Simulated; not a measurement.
Question: The table gives one normalised radial function P(r) = r R(r) (large component) of Cf81+ in [Ne] 3s2 3p5 (r in bohr). Calculated with a radial shooting solver on a logarithmic mesh with Libxc functionals: Dirac Kohn-Sham, PBE, spin-unpolarised, spherical densities, finite nucleus; open shells fill j = l - 1/2 first; Fermi nuclear charge, rms radius 5.84 fm (estimated from 0.836 A^(1/3) + 0.57 fm).

| r | P |
|---|---|
| 0.001088 | 0.2971 |
| 0.001351 | 0.3593 |
| 0.001663 | 0.4332 |
| 0.002064 | 0.5283 |
| 0.002562 | 0.6473 |
| 0.003179 | 0.7964 |
| 0.003946 | 0.9832 |
| 0.004858 | 1.2066 |
| 0.006029 | 1.4919 |
| 0.007483 | 1.8385 |
| 0.009287 | 2.2494 |
| 0.01153 | 2.7188 |
| 0.01419 | 3.2076 |
| 0.01761 | 3.7147 |
| 0.02186 | 4.1574 |
| 0.02713 | 4.4491 |
| 0.0334 | 4.4979 |
| 0.04146 | 4.2348 |
| 0.05145 | 3.6378 |
| 0.06386 | 2.7862 |
| 0.07925 | 1.8495 |
| 0.09758 | 1.0544 |
| 0.1211 | 0.4743 |
| 0.1503 | 0.1625 |
| 0.1865 | 0.0397 |
| 0.2315 | 0.0064 |
| 0.285 | 0.0007 |
| 0.3538 | 0.0000 |
| 0.4391 | 0.0000 |

Which n and l does it have? It may be an empty orbital.

Answer: n = 2, l = 1: the number of nodes gives n - l - 1 = 0, the rise at small r points to l (for j = l - 1/2 the large component starts outside the nucleus as r^gamma with gamma = sqrt(l^2 - (Z/c)^2) = 0.70 and the r^(l+1) term takes over further out; the orbital of l - 1 with the same j starts with the same power, but with a larger coefficient, and does not steepen), and the extent must fit the shell. The curve is that of 2p1/2; the two j differ most near the nucleus, where j = l - 1/2 has the larger amplitude, and in heavy atoms j = l - 1/2 is also the more compact. 2p1/2: eigenvalue -32484 eV, 0 radial nodes, <r> = 0.0407 bohr, 90 % of the charge inside 0.0693 bohr.

Run time: the calculation behind this took 0.05 s of wall time on one thread (processor not recorded).
